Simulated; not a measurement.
Question: The seaborgium ion Sg3+ is in [Rn] 5f14 6d3. All-electron calculation, non-relativistic Kohn-Sham, PBE, spin-polarised, spherical densities, point nucleus. Program: a radial shooting solver on a logarithmic mesh with Libxc functionals. Open shells are filled with parallel spins first. One electron is removed from 6s, 6p, 6d, 5f in turn, with full relaxation. Which removal costs least, and what does each cost?

Answer: 6d 36.943 eV; 6p 67.017 eV; 5f 80.134 eV; 6s 88.402 eV. The 6d electron leaves first.

Cost: 5 timed runs behind this took 0.29 to 0.3 s of wall time each (median 0.3 s), on one thread (processor not recorded).
